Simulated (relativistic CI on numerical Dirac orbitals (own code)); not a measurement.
# Electric-dipole lines of Lr LXIV

Method of calculation: Dirac-Coulomb-Breit CI, orbitals from a KLI potential per configuration, model QED, unscaled Slater integrals (own radial code, finite nucleus).

CI space (outside the closed core [Ar] 3d10): 4s²4p⁶4d⁴, 4s²4p⁶4d³4f, 4s²4p⁵4d⁵, 4s4p⁶4d⁵, 4s4p⁶4d⁴4f, 4s²4p⁶4d²4f5s, 4s²4p⁶4d³5s, 4s²4p⁶4d³5p, 4s²4p⁶4d³5d, 4s²4p⁶4d²5s5p, 4s²4p⁶4d³5g, 4p⁶4d⁶, 4p⁵4d⁷, 4s²4p⁶4d²5s², 4s²4p⁶4d4f5s², 4s4p⁶4d²4f5s², 4s²4p⁶4d5s²5p. Double excitations out of closed p, d and f shells are left out; levels of such configurations are missing from the list, as are those of other unlisted configurations, and high levels can miss mixing partners.

| λ vac (Å) | Lower | Upper | A (s⁻¹) | gf | Branching (%) |
| --- | --- | --- | --- | --- | --- |
| 26.042 | 4s²4p⁶4d⁴ ³F4 [3] | 4s²4p⁶4d³4f ³H°4 [139] | 4.74e+12 | 4.34e+00 | 47.8 |
| 26.088 | 4s²4p⁶4d⁴ ⁵D2 [4] | 4s²4p⁶4d³4f ³F°3 [143] | 3.06e+12 | 2.19e+00 | 32.6 |
| 26.091 | 4s²4p⁶4d⁴ ⁵D1 [2] | 4s²4p⁶4d³4f ³D°2 [128] | 4.03e+12 | 2.06e+00 | 47.4 |
| 26.091 | 4s²4p⁶4d⁴ ³P0 [1] | 4s²4p⁶4d³4f ³D°1 [47] | 9.91e+12 | 3.03e+00 | 99.9 |
| 26.123 | 4s²4p⁶4d⁴ ⁵D1 [2] | 4s²4p⁵4d⁵ ⁵P°1 [126] | 6.18e+12 | 1.90e+00 | 98.8 |
| 26.175 | 4s²4p⁶4d⁴ ⁵D2 [4] | 4s²4p⁶4d³4f ³D°2 [140] | 4.92e+12 | 2.53e+00 | 60.0 |
| 26.189 | 4s²4p⁶4d⁴ ³F3 [5] | 4s²4p⁶4d³4f ³F°3 [143] | 5.89e+12 | 4.24e+00 | 62.7 |
| 26.260 | 4s²4p⁶4d⁴ ⁵D1 [2] | 4s²4p⁶4d³4f ⁵P°1 [120] | 3.71e+12 | 1.15e+00 | 90.3 |
| 26.276 | 4s²4p⁶4d⁴ ³F3 [5] | 4s²4p⁶4d³4f ³D°2 [140] | 2.63e+12 | 1.36e+00 | 32.1 |
| 26.284 | 4s²4p⁶4d⁴ ³F3 [5] | 4s²4p⁶4d³4f ³H°4 [139] | 5.17e+12 | 4.82e+00 | 52.1 |
| 26.297 | 4s²4p⁶4d⁴ ⁵D2 [4] | 4s²4p⁶4d³4f ³D°1 [137] | 8.53e+12 | 2.65e+00 | 97.6 |
| 26.460 | 4s²4p⁶4d⁴ ³F4 [3] | 4s²4p⁶4d³4f ³I°5 [132] | 7.80e+12 | 9.00e+00 | 99.8 |
| 26.495 | 4s²4p⁶4d⁴ ³F4 [3] | 4s²4p⁶4d³4f ¹G°4 [131] | 4.10e+12 | 3.88e+00 | 71.7 |
| 26.665 | 4s²4p⁶4d⁴ ⁵D2 [4] | 4s²4p⁶4d³4f ³D°3 [130] | 2.41e+12 | 1.80e+00 | 60.9 |
| 26.745 | 4s²4p⁶4d⁴ ³F3 [5] | 4s²4p⁶4d³4f ¹G°4 [131] | 1.59e+12 | 1.53e+00 | 27.7 |
| 26.802 | 4s²4p⁶4d⁴ ³F3 [5] | 4s²4p⁶4d³4f ³D°2 [128] | 3.21e+12 | 1.73e+00 | 37.8 |
| 28.045 | 4s²4p⁶4d⁴ ⁵D1 [2] | 4s²4p⁶4d³4f ³P°2 [93] | 1.68e+12 | 9.89e-01 | 61.0 |
| 28.471 | 4s²4p⁶4d⁴ ³F4 [3] | 4s²4p⁶4d³4f ³G°3 [94] | 1.46e+12 | 1.24e+00 | 67.0 |
| 29.917 | 4s²4p⁶4d⁴ ¹I6 [11] | 4s²4p⁵4d⁵ ³G°5 [200] | 1.78e+12 | 2.62e+00 | 69.5 |
| 30.023 | 4s²4p⁶4d⁴ ³H5 [10] | 4s²4p⁵4d⁵ ³G°4 [195] | 1.60e+12 | 1.95e+00 | 64.6 |

Terms are leading LS components. Brackets give the number of a level in order of energy, since labels repeat. The list gives strong lines, with weight on those to low levels, without lines whose two gauges differ by over a factor of 2.5, among the lowest 200 of 2363 levels, so that lines to higher ones, which can be the strongest, are missing. Levels whose partners in the same complex of configurations lie outside the list can be far off, and so can their lines. Rates are taken at the computed energies, electric ones in the length gauge.

At this charge energies of transitions that change n are usually good to better than 1 %, and those within a shell (Δn = 0) to a few per cent.

LS names give the leading component of a level, which can be under half, so a name can repeat, a term be missing and a line seem to break the LS rules.

Cost: the calculation behind this took 3.1 s on one thread of Arm Neoverse N1. The host was shared with other jobs, which can slow a run.
